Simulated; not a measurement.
Calculated with an electronic-structure code (gas phase, PBE0-D4/def2-TZVP geometries, no zero-point term in ΔE). CCSD(T)/CBS is the MP2 limit (def2-TZVPP, def2-QZVPP) plus CCSD(T) − MP2 in def2-TZVPP, frozen cores. This one scheme is used for every species. DFT in def2-TZVPP. B3LYP here is the variant with VWN-RPA as its local correlation; programs differ in this. Each species was taken in one conformer, which may not be the lowest.

`CO[SiH2][Si](O)(O)F` + ethanol → `CCO[SiH2]OC` + `O[SiH](O)F`  (cleavage of the Si–Si bond)

`CO[SiH2][Si](O)(O)F`:

Z-matrix (Å, degrees):
```
C
O 1 1.410
H 1 1.096 2 111.4
H 1 1.091 2 108.4 3 119.3
H 1 1.096 2 111.3 3 -121.4
Si 2 1.651 1 122.3 3 60.0
Si 6 2.335 2 103.6 1 -179.3
H 6 1.492 2 110.6 1 60.8
H 6 1.492 2 110.8 1 -57.9
O 7 1.635 6 113.6 2 -48.5
O 7 1.625 6 109.1 2 -168.7
F 7 1.601 6 108.4 2 71.1
H 10 0.959 7 117.7 6 65.6
H 11 0.959 7 118.8 6 163.1
```

`CCO`:

Z-matrix (Å, degrees):
```
C
C 1 1.513
H 1 1.092 2 110.6
H 1 1.093 2 110.8 3 120.4
H 1 1.095 2 111.1 3 -120.1
O 2 1.413 1 112.9 3 56.8
H 2 1.099 1 110.2 3 -178.8
H 2 1.093 1 110.3 3 -60.9
H 6 0.961 2 108.2 1 58.8
```

`CCO[SiH2]OC`:

Z-matrix (Å, degrees):
```
C
C 1 1.508
H 1 1.093 2 110.4
H 1 1.092 2 110.6 3 120.1
H 1 1.092 2 110.5 3 -120.0
O 2 1.417 1 109.5 3 179.0
H 2 1.098 1 110.3 3 -59.8
H 2 1.097 1 110.4 3 58.5
Si 6 1.636 2 123.7 1 161.0
O 9 1.637 6 113.7 2 67.0
H 9 1.483 6 110.5 2 -49.9
H 9 1.483 6 104.5 2 -172.6
C 10 1.409 9 123.4 6 66.1
H 13 1.097 10 111.7 9 45.9
H 13 1.095 10 111.2 9 -75.3
H 13 1.091 10 108.4 9 165.3
```

`O[SiH](O)F`:

Cartesian coordinates in Å:
```
O 0.797 -0.321 1.053
Si -0.003 -0.154 -0.356
O -1.539 0.245 -0.036
F 0.736 0.976 -1.205
H 1.752 -0.239 1.050
H -0.027 -1.366 -1.185
H -1.716 0.859 0.679
```

| level | ΔE (kJ/mol) |
| --- | --- |
| PBE-D4 | -106.6 |
| ωB97X-V | -128.0 |
| B2PLYP | -136.5 |
| r2SCAN | -128.1 |
| B3LYP | -130.0 |
| CCSD/def2-TZVPP | -136.9 |
| HF/def2-QZVPP | -154.1 |
| CCSD/CBS(def2) | -135.8 |

Problem. What does CCSD(T)/CBS give? (Estimate.)

Solution. Computed: -133.6 kJ/mol. The listed levels differ from it by 27.0, 5.6, -2.9, 5.5, 3.6, -3.3, -20.5, -2.2 kJ/mol.

Largest T1 diagnostic among the species: 0.012.

In def2-TZVPP, CCSD(T) changes the Hartree–Fock value by +17.5 kJ/mol (the triples alone add +2.2 kJ/mol) and MP2 changes it by +9.3 kJ/mol. From PBE to PBE0 (25 % exact exchange), in def2-TZVPP and without D4, ΔE moves by −8.4 kJ/mol.

CCSD(T)/CBS has its own doubt, a few kJ/mol and more with outer-core shells, so smaller differences from it don't rank the levels.

Wall times of runs on species here (7 to 16 atoms): PBE0-D4/def2-TZVPP single point (4 runs), 1.7 to 4 s each on 2 to 3 threads, plus one NVIDIA H100 GPU for 2 of the runs; wB97X-V/def2-TZVPP single point (4 runs), 2.3 to 12 s each on 2 to 3 threads, plus one NVIDIA H100 GPU for 2 of the runs; CCSD(T)/def2-TZVPP single point (4 runs), 2.9 to 30 s each on 2 to 3 threads, plus one NVIDIA H100 GPU for 3 of the runs; PBE0-D4/def2-TZVP vibrational analysis (3 runs), 54 to 77 s each on 2 to 3 threads, plus one NVIDIA H100 GPU for one of the runs. The processor was AMD EPYC 7R13 (where recorded). Some hosts and some GPUs were shared, so the times are rough. The program was a development build.
